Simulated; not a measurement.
The gradient vanishes at this geometry of [H3O4S]+ (point group Cs).

```xyz
8

O     -0.7017     1.8941     0.0000
S     -0.2674     0.5004     0.0000
O      0.1504    -1.1130     0.0000
O     -1.7886    -0.0743     0.0000
O      1.3174     0.9497     0.0000
H      1.1075    -1.3428     0.0000
H     -1.8268    -1.0627     0.0000
H      2.0093     0.2486     0.0000
```
Charge +1, spin multiplicity 1.

Is this stationary point a minimum or a saddle point for PBE-D3(BJ)/def2-TZVP, restricted? Give the evidence from the Hessian.

Saddle of order 2, 342i, 136i cm⁻¹. Harmonic wavenumbers (cm⁻¹): 342i, 136i, 436, 502, 511, 568, 589, 611, 628, 689, 800, 1004 (the lowest ones). The lowest imaginary mode moves mainly H8, H6. Stepping along it and relaxing lowers the energy by 85.3 kcal/mol: the bonds are kept (that point against this one: O–S 1.41/1.54/1.55/1.57 against 1.46/1.63/1.65/1.67 Å; sorted bond angles differing by up to 60°), and the point group is then C1 (minimum). The finite-difference Hessian keeps the D3 coordination weights fixed. Another start of this set ends 1.01 kcal/mol lower than the final point (same bonds; that end against this one: another conformation, H–O–S–O torsions 40/88° against 32/52/54/73/93°; C3).
